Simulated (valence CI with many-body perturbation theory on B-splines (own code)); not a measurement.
Ladder of approximations for Cf91+

Calculated by configuration interaction combined with many-body perturbation theory (CI+MBPT): five valence electrons over a frozen Dirac-Fock core [He], a basis of 9 s, 9 p, 8 d, 6 f, 3 g, 1 h functions for each j, with the one-electron correlation potential Σ1 (screened to all orders), the two-electron term Σ2, the three-electron term Σ3, Breit, model QED; selected single and double excitations, second order for the rest (own B-spline code, finite nucleus).

No measured spectrum was set against this ion. As an estimate, large intervals hold to a few tenths of a per cent, small ones and those within an open d or f shell to about a per cent. Among the levels kept, up to 1500 cm⁻¹ of a level comes from second order outside the variational space, and about a tenth of that is noise between levels of different J, which matters for small intervals.

Each rung adds one term. CI alone is the Dirac-Coulomb CI over the frozen core; QED comes last and gives the full result, which names the levels. Energies are above (2s^2 2p1/2^2 2p3/2) J=3/2 on the same rung, in eV.

Levels are named by their leading jj configuration (3d3/2^4 stands for four electrons in 3d with j = 3/2), which in mixed levels can hold well under half, so a name can repeat and another be missing. Letters in brackets count levels of one name in rising energy.

| Level | CI alone |
| --- | --- |
| (2s^2 2p1/2 2p3/2^2) J=3/2 | 5489 |
| (2s^2 2p1/2 2p3/2^2) J=5/2 | 5533 |
| (2s^2 2p1/2 2p3/2^2) J=1/2 | 5589 |
| (2s 2p1/2^2 2p3/2^2) J=5/2 | 6061 |
| (2s 2p1/2^2 2p3/2^2) J=1/2 | 6196 |
| (2s 2p1/2^2 2p3/2^2) J=3/2 | 6213 |
| (2s^2 2p3/2^3) J=3/2 | 11106 |
| (2s 2p1/2 2p3/2^3) J=3/2 [a] | 11585 |
| (2s 2p1/2 2p3/2^3) J=5/2 | 11655 |
| (2s 2p1/2 2p3/2^3) J=1/2 | 11742 |
| (2s 2p1/2 2p3/2^3) J=3/2 [b] | 11756 |
| (2p1/2^2 2p3/2^3) J=3/2 | 12361 |
| (2s^2 2p1/2^2 3s) J=1/2 | 15172 |
| (2s^2 2p1/2^2 3p1/2) J=1/2 | 15340 |
| (2s^2 2p1/2^2 3p3/2) J=3/2 | 16975 |
| (2s^2 2p1/2^2 3d3/2) J=3/2 | 17102 |

Problem. What do these energies become with core correlation, Breit and QED?

Solution. (2s^2 2p1/2 2p3/2^2) J=3/2 5424 (-65.7); (2s^2 2p1/2 2p3/2^2) J=5/2 5443 (-90.1); (2s^2 2p1/2 2p3/2^2) J=1/2 5531 (-58.6); (2s 2p1/2^2 2p3/2^2) J=5/2 5979 (-82.1); (2s 2p1/2^2 2p3/2^2) J=1/2 6141 (-55.7); (2s 2p1/2^2 2p3/2^2) J=3/2 6142 (-70.7); (2s^2 2p3/2^3) J=3/2 10980 (-127.0); (2s 2p1/2 2p3/2^3) J=3/2 [a] 11454 (-131.1); (2s 2p1/2 2p3/2^3) J=5/2 11496 (-159.2); (2s 2p1/2 2p3/2^3) J=1/2 11611 (-130.7); (2s 2p1/2 2p3/2^3) J=3/2 [b] 11612 (-143.7); (2p1/2^2 2p3/2^3) J=3/2 12225 (-135.6); (2s^2 2p1/2^2 3s) J=1/2 15163 (-8.5); (2s^2 2p1/2^2 3p1/2) J=1/2 15332 (-8.2); (2s^2 2p1/2^2 3p3/2) J=3/2 16948 (-27.8); (2s^2 2p1/2^2 3d3/2) J=3/2 17072 (-30.2).

Problem. How does the ionisation energy move along the ladder, and which term matters most?

Solution. CI alone 30498, + Σ1 30498, + Σ2 30498, + Σ3 30498, + Breit 30467, + QED 30458 eV. The largest step is Breit, -31 eV. NIST lists 30500 ± 300 eV (theoretical).

Run time: the run behind this took 2.4 min on one thread of Arm Neoverse V2. The host was shared with other jobs.
